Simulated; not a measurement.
Values are calculated unless marked as measured or tabulated.
All-electron atom: Ac2.8+ in [Xe] 4f14 5d10 6s1.2 6p6 7s1 (fractional occupations, a model configuration).

Code: a radial shooting solver on a logarithmic mesh with Libxc functionals. Model: Dirac Kohn-Sham, PBE, spin-unpolarised, spherical densities, finite nucleus; Fermi nuclear charge, rms radius 5.6697 fm.

Energy parts (hartree):
part                       energy
total                 -25771.0992
kinetic                30998.9598
electron-nucleus      -65926.1036
Hartree                 9605.5720
exchange-correlation    -449.5274

Orbitals (lengths in bohr, moments of r in powers of bohr; r(90%) holds 90 % of the orbital's charge):
orbital	occ.	eigenvalue (hartree)	r(90%)	<r>	<1/r>
1s1/2	2	-3924.195	0.0265	0.01434	115.6
2s1/2	2	-724.5026	0.0938	0.05946	29.03
2p1/2	2	-698.4537	0.0815	0.04833	29.00
2p3/2	4	-579.0376	0.0945	0.05815	21.93
3s1/2	2	-181.3410	0.228	0.1547	10.60
3p1/2	2	-169.3835	0.220	0.1455	10.51
3p3/2	4	-142.1173	0.244	0.1632	8.649
3d3/2	4	-122.7379	0.219	0.1410	8.552
3d5/2	6	-117.1116	0.226	0.1463	8.163
4s1/2	2	-45.75156	0.484	0.3376	4.534
4p1/2	2	-40.39637	0.488	0.3365	4.426
4p3/2	4	-33.41181	0.538	0.3723	3.785
4d3/2	4	-24.75857	0.550	0.3709	3.600
4d5/2	6	-23.46334	0.566	0.3819	3.464
4f5/2	6	-12.12531	0.586	0.3760	3.180
4f7/2	8	-11.79906	0.595	0.3816	3.129
5s1/2	2	-10.53459	1.01	0.7149	1.981
5p1/2	2	-8.51507	1.07	0.7476	1.869
5p3/2	4	-6.94656	1.18	0.8271	1.635
5d3/2	4	-3.98899	1.37	0.9418	1.407
5d5/2	6	-3.76066	1.42	0.9707	1.357
6s1/2	1.2	-2.35429	2.23	1.576	0.8401
6p1/2	2	-1.77438	2.50	1.751	0.7479
6p3/2	4	-1.50305	2.78	1.949	0.6602
7s1/2	1	-0.75999	4.83	3.439	0.3727

The highest occupied level is 7s1/2 at -20.680 eV. The density falls to 0.001 e/bohr^3 at r = 4.39 bohr. Summed over all electrons, <r^2> = 61.86 bohr^2, which gives a Langevin (diamagnetic) susceptibility term of -49 x 10^-6 cm^3/mol.

Time and hardware: the run behind this took 0.19 s (wall time) on one thread (processor not recorded).
